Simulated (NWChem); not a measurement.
System: C$_{2}$H$_{9}$BO; SMILES of its parts B.COC

```xyz
13

B      0.0701     1.5928     0.0000
H     -0.4425     2.0080    -1.0345
H     -0.4425     2.0080     1.0345
H      1.3045     1.5997     0.0000
C      0.0709    -0.6966     1.1996
O     -0.3239    -0.0107     0.0000
C      0.0709    -0.6966    -1.1996
H      1.1787    -0.7238     1.2795
H     -0.3483    -0.1204     2.0417
H     -0.3454    -1.7233     1.1811
H     -0.3454    -1.7233    -1.1811
H      1.1787    -0.7238    -1.2795
H     -0.3483    -0.1204    -2.0417
```
Atoms are numbered in this order, from 1.

Results from NWChem. Coordinates come from a PBE-D3(BJ)/def2-SVP optimisation. Total energies compare along this basis series because the functional is fixed.

```tsv
level	basis functions	energy (Ha)	highest occupied level (eV)	orbital gap (eV)	dipole (D)
TPSS/pcseg-1	101	-181.6644	-6.57	6.80	4.98
TPSS/aug-pcseg-1	173	-181.6730	-6.61	5.92	4.67
TPSS/pcseg-2	246	-181.7702	-6.63	___	___
TPSS/STO-3G	29	-179.4602	-4.46	8.49	5.15
TPSS/def2-SVP	101	-181.5683	-6.47	6.94	4.93
```

Question: Complete the blanks.

Answer: 
- TPSS/pcseg-2, orbital gap (eV): 6.39
- TPSS/pcseg-2, dipole (D): 4.72
